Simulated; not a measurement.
Reaction (isomerisation): `C=C(C)O[SiH3]` → `C[Si]1(C)CO1`

Isolated molecules relaxed with PBE0-D4/def2-TZVP; ΔE leaves out vibrations. CCSD(T)/CBS adds triple-zeta CCSD(T) − MP2 to the extrapolated MP2 energy (def2 sets, frozen cores). DFT in def2-TZVPP. HSE06 is defined as in plane-wave codes. Each species was taken in one conformer, which may not be the lowest.

`C=C(C)O[SiH3]`:

Cartesian coordinates in Å:
```
C 1.270 -0.267 1.672
C 0.543 -0.091 0.575
C 1.108 0.151 -0.784
O -0.816 -0.128 0.663
Si -1.977 0.054 -0.494
H 2.349 -0.241 1.620
H 0.796 -0.439 2.630
H 2.196 0.162 -0.753
H 0.791 -0.630 -1.483
H 0.765 1.111 -1.184
H -1.897 1.391 -1.141
H -3.261 -0.086 0.226
H -1.865 -0.989 -1.548
```

`C[Si]1(C)CO1`:

Z-matrix (Å, degrees):
```
C
Si 1 1.855
H 1 1.091 2 110.5
H 1 1.093 2 111.0 3 -120.6
H 1 1.094 2 110.6 3 120.0
C 2 1.855 1 113.8 3 179.9
C 2 1.806 1 121.7 3 18.4
O 2 1.662 1 116.7 3 -39.7
H 6 1.091 2 110.5 1 -180.0
H 6 1.093 2 111.1 1 -59.4
H 6 1.094 2 110.6 1 60.1
H 7 1.089 2 122.5 1 161.3
H 7 1.089 2 122.5 1 -1.2
```

| level | ΔE (kJ/mol) | difference from CCSD(T)/CBS |
| --- | --- | --- |
| B97M-V | -28.9 | -8.4 |
| r2SCANh-D4 | -30.5 | -10.0 |
| r2SCANh | -30.8 | -10.3 |
| r2SCAN0 | -29.4 | -8.9 |
| HSE06 | -33.2 | -12.7 |
| BHLYP | -3.8 | 16.7 |
| CAM-B3LYP | -11.1 | 9.4 |
| MP2/def2-SVP | 7.9 | 28.4 |
| CCSD/def2-SVP | 20.7 | 41.2 |
| MP2/def2-TZVPP | -27.2 | -6.7 |
| CCSD(T)/CBS | -20.5 | 0 |

Largest T1 diagnostic among the species: 0.012.

Leaving LDA and LC-ωPBE aside and taking each functional with its dispersion term where it has one, the values, not all of them listed here, spread over 31.2 kJ/mol, from PBE-D4 to BHLYP-D4. LDA lies +4.4 kJ/mol from PBE without D4. At CCSD(T), def2-SVP lies +41.2 kJ/mol from the extrapolated value and def2-TZVPP +3.4 kJ/mol. From BLYP to BHLYP (50 % exact exchange), in def2-TZVPP and without D4, ΔE moves by +8.9 kJ/mol.

CCSD(T)/CBS has its own doubt, a few kJ/mol and more with outer-core shells, so smaller differences from it don't rank the levels.

Wall times of runs on species here (13 atoms): LC-wPBE/def2-TZVPP single point (2 runs), 3.1 to 4.7 s each; BHLYP-D4/def2-TZVPP single point (2 runs), 3.1 to 6 s each; r2SCANh-D4/def2-TZVPP single point (2 runs), 4.9 to 9 s each; CCSD(T)/def2-SVP single point (2 runs), 5.5 to 11 s each; PBE0-D4/def2-TZVP relaxation (2 runs), 24 to 59 s each; CCSD(T)/def2-TZVPP single point (2 runs), 2.1 to 5.8 min each. They ran on 4 threads of Arm Neoverse N1 or Intel Xeon Platinum 8488C. The hosts were shared with other jobs. The program was a development build.
